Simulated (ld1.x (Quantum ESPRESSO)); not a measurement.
# Cm (Z = 96): PAW pseudisation with Wu–Cohen, scalar-relativistic reference atom.

curium, PAW, made with ld1.x (Quantum ESPRESSO) 7.5 (Wu–Cohen, scalar-relativistic). Core [Xe] 4f14, reference 5d10 5f7 6s2 6p6 6d1 7s1 7p0 (charge +1). Waves: 6s (bound): rcut 1.70, rcutus 1.80 bohr; 7s (bound): rcut 1.70, rcutus 1.80 bohr; 6p (bound): rcut 2.25, rcutus 2.95 bohr; 7p (bound, empty): rcut 2.25, rcutus 2.95 bohr; 5d (bound): rcut 1.10, rcutus 1.45 bohr; 6d (bound): rcut 1.10, rcutus 1.45 bohr; 5f (bound): rcut 1.35, rcutus 1.50 bohr; 5f channel at 2 Ry: rcut 1.35, rcutus 1.50 bohr. Local part: all-electron potential smoothed inside 2.15 bohr (lloc = -2). Core correction: Bessel-smoothed model core inside 1.50 bohr. Augmentation charge: BESSEL, radius 1.05 bohr.

All-electron outer shells of the reference configuration (Wu–Cohen, scalar-relativistic, ld1.x):

```tsv
shell	level (eV)	outermost node (bohr)	outermost maximum (bohr)
5s	-380.79	0.35	0.58
5p	-253.90	0.38	0.65
5d	-127.43	0.40	0.73
6s	-62.53	0.72	1.23
6p	-32.40	0.82	1.49
5f	-13.22	0.40	0.91
7s	-9.89	1.60	3.07
6d	-7.86	0.98	2.19
7p	-5.38	2.03	4.20
```

Does the generator finish with these settings?

Yes, a potential is produced and its reference levels are reproduced.

Is the overlap operator S = 1 + Σ q|β⟩⟨β| positive definite (Bessel basis up to 400 Ry)?

No: its lowest eigenvalue is -0.167, in the p channel, so the generalised eigenproblem breaks down once the basis is large enough.

Test run stopped at test 1 of 7 (negative rho).

The ghost test of this file was not conclusive. Its overlap operator is not positive definite in a basis up to 400 Ry (lowest eigenvalue p -0.17), so the file is unfit for use: the generalised eigenproblem breaks down once the basis is large enough, and its test numbers describe a broken file.

The run behind this took 2.3 s on one thread (processor not recorded).
